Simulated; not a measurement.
`[OH][GeH2][S][GaH2]` → `[OH][GeH]` + `[SH][GaH2]` at 400 K and 1 bar (germylene formation by 1,1-elimination).

Calculated with an electronic-structure code (gas phase, PBE0-D4/def2-TZVP geometries, no zero-point term in ΔE). CBS: MP2 limit from def2 TZ/QZ plus the TZ coupled-cluster correction, frozen cores. For Ga, Ge outer-core shells are correlated without core-valence functions, which leaves a few kJ/mol of doubt a bond. Scalar relativity is left out up to krypton. One conformer a species, not always the lowest. Close contacts that the SMILES don't draw, and that count in the energies: Ga···O 2.10 Å in `[OH][GeH2][S][GaH2]`.

```csv
species,CCSD(T)/CBS energy (Eh),H − E (kJ/mol),S (J/(mol·K))
`[OH][GeH2][S][GaH2]`,-4476.08725,156.2,393.5
`[OH][GeH]`,-2152.47759,68.5,269.6
`[SH][GaH2]`,-2323.53734,79.9,297.4
```

H − E and S are ideal-gas, rigid-rotor, harmonic terms from PBE0-D4/def2-TZVP, for one conformer and one mirror image of each species. 1 Eh = 2625.50 kJ/mol, R = 8.31446 J/(mol·K).

Q: By hand: ΔE, ΔH, ΔS and ΔG.

A: ΔE = (-2152.47759) + (-2323.53734) − (-4476.08725) = 0.07232 Eh = 189.9 kJ/mol. Δ(H − E) = 68.5 + 79.9 − 156.2 = -7.8, so ΔH = 182.1 kJ/mol. ΔS = 269.6 + 297.4 − 393.5 = 173.5 J/(mol·K). ΔG = 182.1 − 400 × (173.5)/1000 = 112.7 kJ/mol.

Q: By hand: the equilibrium constant, and the temperature at which ΔG would vanish if ΔH and ΔS stayed fixed.

A: log₁₀ K = −ΔG/(RT ln 10) = -14.7. ΔG = 0 at ΔH/ΔS = 1050 K.

The number of gas molecules changes by +1, which sets the sign of ΔS. A doubt of 5 kJ/mol in ΔE shifts log₁₀ K by 0.7 here. Other conformers and mirror images would add mixing entropy, several J/(mol·K) or more a flexible species. These are equilibria of isolated gas molecules and say nothing of rates. Largest T1 diagnostic: 0.016 (customary marks: 0.02 for closed shells, 0.045 for open ones).

Wall times of runs on species here (4 to 9 atoms): PBE0-D4/def2-TZVP relaxation (3 runs), 7.5 to 71 s each; PBE0-D4/def2-TZVP vibrational analysis (3 runs), 14 s to 2.8 min each. They ran on 2 to 4 threads of AMD EPYC 7R13 or Arm Neoverse V1 (where recorded). Some hosts were shared with other jobs. The program was a development build.
